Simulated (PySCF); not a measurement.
Mean harmonic wavenumber (cm⁻¹) of eight silicon and germanium compounds: PBE-D3(BJ) beside PBE0-D3(BJ), computed with PySCF for isolated molecules in the bases named; differences from unrounded values. The eight are the first of their class met in an unordered collection, after screening for sound electronic states; none was chosen by its value. Each level has its own optimised geometry.

```tsv
molecule	basis	PBE0-D3(BJ)
C₂H₉ClOSi₂, SMILES Cl[Si@H](CCO)[SiH3]	def2-SVP	1198
C₃H₁₀OSi₂, SMILES CC(=O)[SiH2]C[SiH3]	def2-SVP	1206
1,3-azasiletidine (C₂H₇NSi), SMILES C1NC[SiH2]1	def2-SVP	1429
FH6NOSi2, SMILES N[Si@@H](O)[SiH2]F	def2-SVP	1139
CH₅F₃Si₂, SMILES [SiH]([Si@@H](F)C)(F)F	def2-SVP	1039
C₂H₉NOSi, SMILES CO[Si@H](C)N	def2-SVP	1393
C3H10OSi2, SMILES C=C[C@H]([SiH3])[SiH2]O	def2-SVP	1220
N-(silylmethyl)propan-1-amine (C4H13NSi), SMILES CCCNC[SiH3]	def2-SVP	1416
```

Question: Estimate the PBE-D3(BJ) values and say how PBE-D3(BJ) differs from PBE0-D3(BJ) over the set. (Estimate from the structure and the level; the computed values follow.)

Answer: 
| molecule | PBE-D3(BJ) | difference |
|---|---|---|
| C₂H₉ClOSi₂, SMILES Cl[Si@H](CCO)[SiH3] | 1156 | -42 |
| C₃H₁₀OSi₂, SMILES CC(=O)[SiH2]C[SiH3] | 1166 | -40 |
| 1,3-azasiletidine (C₂H₇NSi), SMILES C1NC[SiH2]1 | 1377 | -52 |
| FH6NOSi2, SMILES N[Si@@H](O)[SiH2]F | 1101 | -39 |
| CH₅F₃Si₂, SMILES [SiH]([Si@@H](F)C)(F)F | 1005 | -35 |
| C₂H₉NOSi, SMILES CO[Si@H](C)N | 1348 | -44 |
| C3H10OSi2, SMILES C=C[C@H]([SiH3])[SiH2]O | 1180 | -40 |
| N-(silylmethyl)propan-1-amine (C4H13NSi), SMILES CCCNC[SiH3] | 1370 | -47 |
PBE-D3(BJ) lies below PBE0-D3(BJ) in 8 and above it in 0 of the eight; the mean signed difference is -42 and the largest -52 cm⁻¹.
